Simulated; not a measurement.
One elementary step

Start structure (C2H7FSn, closed shell), relaxed at PBE0-D4/def2-TZVP:

| atom | x (Å) | y (Å) | z (Å) |
| --- | --- | --- | --- |
| Sn1 | 1.5522 | -0.6944 | -0.7259 |
| F2 | 0.5047 | -2.3198 | -0.4251 |
| H3 | -1.4696 | -0.4954 | -0.8281 |
| C4 | 1.3567 | -0.0348 | 1.3411 |
| C5 | -1.4750 | 0.5712 | -1.0596 |
| H6 | 1.4591 | 1.0479 | 1.4460 |
| H7 | 0.3941 | -0.3598 | 1.7411 |
| H8 | 2.1466 | -0.5090 | 1.9341 |
| H9 | -2.5011 | 0.8848 | -1.2517 |
| H10 | -1.0844 | 1.1410 | -0.2157 |
| H11 | -0.8832 | 0.7681 | -1.9562 |

The step: CH₃FSn ([CH3][Sn][F]) + CH₄ → C₂H₆Sn ([CH3][Sn][CH3]) + HF; bonds formed: Sn1–C5, F2–H3; bonds broken: Sn1–F2, H3–C5. Program: an electronic-structure code. Basis: def2-TZVPP and def2-QZVPP. Cores are frozen in the correlated methods. Filled d shells of the heavier atoms are correlated. Core potentials replace the inner electrons of the atoms past krypton. The def2 sets are not built for correlating such inner shells, so the correlated values are less sure here. Extrapolation: Hartree–Fock as exp(−7.88 √X), correlation as X^−2.97. Energies below are by CCSD(T) at an estimated basis limit (MP2 extrapolated from triple and quadruple zeta, plus CCSD(T) − MP2 in triple zeta).

(1) What are the electronic barrier and the energy of the step, from the start structure to the end structure? (To be estimated.)

T1 diagnostic: at most 0.014. The start structure is not quite a true minimum (one mode of 28i cm⁻¹).

Results:

(1) By the calculation: Barrier 37.45 kcal/mol; step energy 29.92 kcal/mol (uphill); reverse barrier, their difference, 7.53 kcal/mol. Barrier and step energy count from the start structure, the reverse barrier from the end structure.

The saddle point: One imaginary mode of 805i cm⁻¹.
```csv
pair,start (Å),saddle (Å),end (Å)
Sn1–C5,3.30,2.38,2.23
F2–H3,2.72,1.11,0.93
Sn1–F2,1.96,2.29,2.66
H3–C5,1.09,1.47,2.15
```

Zero-point energy (harmonic, PBE0-D4): ZPE is 51.38 kcal/mol at the start and 49.40 kcal/mol at the saddle, so the barrier goes from 37.45 to 35.48 kcal/mol.

Labels in which every atom is bracketed show which atoms are joined, not bond orders.

For scale, one of the runs: CCSD(T)/def2-TZVPP, 241 basis functions, launched by `dft run in.yaml --threads 8 --pin off --events-out ev --progress --plain --max-ram 19148MiB`. Hardware: 8 CPU threads of an Intel Xeon 6975P-C, shared host. Wall time 23 s; peak host memory 5.7 GiB.
